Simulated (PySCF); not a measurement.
PySCF input (M06-L/def2-TZVPD):

```python
from pyscf import gto, scf, dft

mol = gto.M(
    atom='''
    F    -0.00000000   -0.00000000   -1.85692335
    S     0.00000000    0.00000000    0.00000000
    F     0.00000000    0.00000000    1.85692335
    ''',
    basis='def2-tzvpd',
    charge=-1,
    spin=1,
    symmetry='D2h',
    verbose=4,
)

mf = dft.UKS(mol, xc='m06l').density_fit(auxbasis='def2-universal-jkfit')
mf.grids.level = 4
mf.conv_tol = 1e-9
mf.max_cycle = 100
mf.max_memory = 1500
mf.kernel()
if not mf.converged:
    mf = mf.newton()
    mf.kernel(mf.make_rdm1())
mf.analyze()
```

Output from the last SCF cycle on, cut off partway through the alpha orbital energies:

```
Extra cycle  E= -597.937274873424  delta_E= -5e-12  |g|= 2.24e-06  |ddm|= 8.96e-06
converged SCF energy = -597.937274873424  <S^2> = 0.75488179  2S+1 = 2.0048758
**** SCF Summaries ****
Total Energy =                        -597.937274873423803
Nuclear Repulsion Energy =              93.614372282636225
One-electron Energy =                -1024.623159436935339
Two-electron Energy =                  333.071512280875254
Two-electron Coulomb Energy =          379.840985300331170
DFT Exchange-Correlation Energy =      -46.769473019455916
HOMO-LUMO gap [eV] =                     0.481997757238276
Wave-function symmetry = B3u
alpha occupancy for each irrep:     Ag  B1g  B2g  B3g   Au  B1u  B2u  B3u
                                     6    0    1    1    0    4    3    3
beta  occupancy for each irrep:     Ag  B1g  B2g  B3g   Au  B1u  B2u  B3u
                                     6    0    1    1    0    4    3    2
**** MO energy ****
alpha MO #1 (Ag #1), energy= -88.3729965468419 occ= 1
alpha MO #2 (B1u #1), energy= -24.2303692124857 occ= 1
alpha MO #3 (Ag #2), energy= -24.2303679107191 occ= 1
alpha MO #4 (Ag #3), energy= -7.72055753137139 occ= 1
alpha MO #5 (B1u #2), energy= -5.63883084736209 occ= 1
alpha MO #6 (B3u #1), energy= -5.63446172341933 occ= 1
alpha MO #7 (B2u #1), energy= -5.61775371420612 occ= 1
alpha MO #8 (Ag #4), energy= -0.882364071902565 occ= 1
alpha MO #9 (B1u #3), energy= -0.87820340892462 occ= 1
alpha MO #10 (Ag #5), energy= -0.434216839544419 occ= 1
alpha MO #11 (B1u #4), energy= -0.212358642876975 occ= 1
alpha MO #12 (B3u #2), energy= -0.151829315853792 occ= 1
alpha MO #13 (B2u #2), energy= -0.135638190600668 occ= 1
alpha MO #14 (B2g #1), energy= -0.125538603530966 occ= 1
alpha MO #15 (B3g #1), energy= -0.115082155034311 occ= 1
alpha MO #16 (Ag #6), energy= -0.0884340399579031 occ= 1
alpha MO #17 (B3u #3), energy= -0.0233439282511156 occ= 1
alpha MO #18 (B2u #3), energy= 0.00726097175365581 occ= 1
alpha MO #19 (B1u #5), energy= 0.155126610882007 occ= 0
alpha MO #20 (B3u #4), energy= 0.168973521727949 occ= 0
alpha MO #21 (Ag #7), energy= 0.169809857053487 occ= 0
alpha MO #22 (B2u #4), energy= 0.179377412661681 occ= 0
alpha MO #23 (B1u #6), energy= 0.211951910363826 occ= 0
alpha MO #24 (B2g #2), energy= 0.252617303988628 occ= 0
alpha MO #25 (B3g #2), energy= 0.254833127418075 occ= 0
alpha MO #26 (Ag #8), energy= 0.267081998409232 occ= 0
alpha MO #27 (B1u #7), energy= 0.290800667246909 occ= 0
alpha MO #28 (B1g #1), energy= 0.325710709145478 occ= 0
alpha MO #29 (Ag #9), energy= 0.326374185053929 occ= 0
alpha MO #30 (B3u #5), energy= 0.328332121979793 occ= 0
alpha MO #31 (B2u #5), energy= 0.331616954718239 occ= 0
alpha MO #32 (Ag #10), energy= 0.428893534166654 occ= 0
alpha MO #33 (B2g #3), energy= 0.439805643528257 occ= 0
alpha MO #34 (B3g #3), energy= 0.451743866244459 occ= 0
alpha MO #35 (B1u #8), energy= 0.460392539970851 occ= 0
alpha MO #36 (Ag #11), energy= 0.510657891974688 occ= 0
alpha MO #37 (B3u #6), energy= 0.551385303282965 occ= 0
alpha MO #38 (B2u #6), energy= 0.56049103556785 occ= 0
alpha MO #39 (Ag #12), energy= 0.656100514767715 occ= 0
alpha MO #40 (B1g #2), energy= 0.65705320606898 occ= 0
alpha MO #41 (B1u #9), energy= 0.665517215493444 occ= 0
alpha MO #42 (B2g #4), energy= 0.66841247155118 occ= 0
alpha MO #43 (Au #1), energy= 0.682295470316657 occ= 0
alpha MO #44 (B3g #4), energy= 0.682620298650211 occ= 0
alpha MO #45 (B1u #10), energy= 0.682730672050953 occ= 0
alpha MO #46 (Ag #13), energy= 0.720029525869855 occ= 0
alpha MO #47 (B1g #3), energy= 0.779481519630523 occ= 0
alpha MO #48 (Ag #14), energy= 0.779534535133209 occ= 0
alpha MO #49 (B2g #5), energy= 0.837433141866934 occ= 0
alpha MO #50 (B3g #5), energy= 0.841481132975702 occ= 0
alpha MO #51 (B3u #7), energy= 0.858507239176456 occ= 0
alpha MO #52 (B2u #7), energy= 0.860760560457519 occ= 0
alpha MO #53 (Ag #15), energy= 0.89214916946424 occ= 0
alpha MO #54 (B1u #11), energy= 0.922211372453184 occ= 0
alpha MO #55 (B3u #8), energy= 0.962727597482639 occ= 0
alpha MO #56 (B2u #8), energy= 0.973837245037632 occ= 0
alpha MO #57 (Ag #16), energy= 1.14425922211069 occ= 0
alpha MO #58 (B1u #12), energy= 1.15325365230721 occ= 0
alpha MO #59 (Ag #17), energy= 1.19788945819254 occ= 0
alpha MO #60 (B2g #6), energy= 1.20837264199607 occ= 0
alpha MO #61 (B3g #6), energy= 1.22076955053907 occ= 0
alpha MO #62 (Ag #18), energy= 1.46475829846238 occ= 0
alpha MO #63 (B1u #13), energy= 1.53993358929675 occ= 0
alpha MO #64 (B1g #4), energy= 1.80140406963382 occ= 0
alpha MO #65 (Ag #19), energy= 1.80214321105688 occ= 0
alpha MO #66 (B3u #9), energy= 1.86160775220005 occ= 0
alpha MO #67 (B2u #9), energy= 1.86170183007349 occ= 0
alpha MO #68 (B1u #14), energy= 1.91177276098056 occ= 0
alpha MO #69 (Au #2), energy= 1.91402660929138 occ= 0
alpha MO #70 (B3u #10), energy= 1.9645487367205 occ= 0
alpha MO #71 (B2g #7), energy= 1.98689534403605 occ= 0
alpha MO #72 (B2u #10), energy= 1.98828006492789 occ= 0
alpha MO #73 (B3g #7), energy= 2.01469054293927 occ= 0
alpha MO #74 (B1u #15), energy= 2.05376995000366 occ= 0
alpha MO #75 (B3u #11), energy= 2.08622692539175 occ= 0
alpha MO #76 (B2u #11), energy= 2.132628503685 occ= 0
alpha MO #77 (Ag #20), energy= 2.32734357949048 occ= 0
alpha MO #78 (B1u #16), energy= 2.38441599820555 occ= 0
alpha MO #79 (Au #3), energy= 2.48749639498286 occ= 0
alpha MO #80 (B1u #17), energy= 2.48753821395119 occ= 0
alpha MO #81 (Ag #21), energy= 2.528861524322 occ= 0
alpha MO #82 (B1g #5), energy= 2.52892756425145 occ= 0
alpha MO #83 (B2g #8), energy= 2.57421925254052 occ= 0
alpha MO #84 (B3g #8), energy= 2.58312555333171 occ= 0
alpha MO #85 (B3u #12), energy= 2.77523136865686 occ= 0
alpha MO #86 (B2u #12), energy= 2.79002263689628 occ= 0
alpha MO #87 (Ag #22), energy= 3.16377733482165 occ= 0
alpha MO #88 (B1u #18), energy= 3.34796188572811 occ= 0
alpha MO #89 (B3u #13), energy= 3.66404020035193 occ= 0
alpha MO #90 (B2u #13), energy= 3.67361887184913 occ= 0
alpha MO #91 (B2g #9), energy= 3.72711202367644 occ= 0
alpha MO #92 (B3g #9), energy= 3.73605036971568 occ= 0
alpha MO #93 (Ag #23), energy= 3.8922460529711 occ= 0
alpha MO #94 (B1u #19), energy= 4.19119377283835 occ= 0
alpha MO #95 (Ag #24), energy= 4.39212722763695 occ= 0
alpha MO #96 (B1u #20), energy= 4.75464211485821 occ= 0
alpha MO #97 (Ag #25), energy= 7.26917913630994 occ= 0
alpha MO #98 (B1g #6), energy= 7.26932693687771 occ= 0
alpha MO #99 (B1u #21), energy= 7.27403590944531 occ= 0
alpha MO #100 (Au #4), energy= 7.27404478128022 occ= 0
alpha MO #101 (B2g #10), energy= 7.27784759397849 occ= 0
alpha MO #102 (B3g #10), energy= 7.27787447296184 occ= 0
```
